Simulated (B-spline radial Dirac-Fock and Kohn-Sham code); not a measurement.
# Electron momentum distribution of Md²³⁺: Compton profiles

System: Md²³⁺, configuration [Xe] 4f14 5d10.

Input file task.json (cfg lists n, l and occupation; rrms is the nuclear radius in fm):

```json
{"items": [{
  "Z": 101,
  "q": 23,
  "cfg": [[1, 0, 2], [2, 0, 2], [2, 1, 6], [3, 0, 2], [3, 1, 6], [3, 2, 10], [4, 0, 2], [4, 1, 6], [4, 2, 10], [4, 3, 14], [5, 0, 2], [5, 1, 6], [5, 2, 10]],
  "A": 258,
  "rrms": 5.8921,
  "do": ["scatter"],
  "s": [0.0, 0.05, 0.1, 0.15, 0.2, 0.25, 0.3, 0.35, 0.4, 0.45, 0.5, 0.6, 0.7, 0.8, 0.9, 1.0, 1.1, 1.2, 1.4, 1.6, 1.8, 2.0, 2.5, 3.0, 3.5, 4.0, 5.0, 6.0],
  "pz": [0, 0.1, 0.2, 0.3, 0.4, 0.5, 0.6, 0.8, 1.0, 1.2, 1.4, 1.6, 1.8, 2.0, 2.5, 3.0, 4.0, 5.0, 7.0, 10.0, 15.0, 20.0, 30.0, 40.0, 60.0, 100.0],
  "hv_scatter": [1000, 2000, 8047.8, 30000, 100000, 200000, 500000, 1000000]
}]}
```

Launch: `python xray_run.py task.json out`

The computed values come from a B-spline atomic structure program: the impulse approximation on relativistic Hartree-Fock (Dirac-Fock) wave functions, averaged over the configuration. pz is in atomic units of momentum; subshell profiles are per electron, for a selection of subshells; open shells are spread over both j values by their weights.

| pz | J total | J 3s1/2 | J 4d3/2 | J 5s1/2 | J 5d5/2 |
| --- | --- | --- | --- | --- | --- |
| 2 | 4.126 | 0.0482 | 0.0503 | 0.0860 | 0.104 |
| 2.5 | 3.875 | 0.0468 | 0.0502 | 0.0582 | 0.0976 |
| 3 | 3.572 | 0.0452 | 0.0500 | 0.0390 | 0.0866 |
| 4 | 2.927 | 0.0414 | 0.0489 | 0.0239 | 0.0557 |
| 5 | 2.404 | 0.0371 | 0.0465 | 0.0228 | 0.0278 |
| 7 | 1.807 | 0.0277 | 0.0367 | 0.0153 | 0.00744 |
| 10 | 1.216 | 0.0153 | 0.0177 | 0.00374 | 0.00599 |
| 15 | 0.6158 | 0.00536 | 0.00333 | 0.00252 | 0.00122 |
| 20 | 0.3581 | 0.00386 | 0.00216 | 0.000695 | 0.000522 |
| 30 | 0.1490 | 0.00295 | 0.00137 | 0.000291 | 0.000340 |
| 40 | 0.07328 | 0.00112 | 0.000479 | 0.000141 | 0.000112 |
| 60 | 0.02453 | 0.000140 | 5.17e-05 | 1.31e-05 | 1.03e-05 |
| 100 | 0.006138 | 9.73e-05 | 1.54e-06 | 7.74e-06 | < 1e-6 |

**Question.** What is the peak value J(0), and which subshell contributes most to it?

**Answer.** J(0) = 4.523. The 5d5/2 subshell gives the largest part, 14 %.

Mean momentum ⟨p⟩ by subshell (a.u.): 1s1/2 135, 2s1/2 47.9, 2p1/2 61.5, 2p3/2 46.2, 3s1/2 23.2, 3p1/2 27.6, 3p3/2 23.0, 3d3/2 27.6, 3d5/2 26.4, 4s1/2 12.6, 4p1/2 14.2, 4p3/2 12.3, 4d3/2 13.9, 4d5/2 13.4, 4f5/2 14.9, 4f7/2 14.6, 5s1/2 6.76, 5p1/2 7.35, 5p3/2 6.59, 5d3/2 7.03, 5d5/2 6.82.
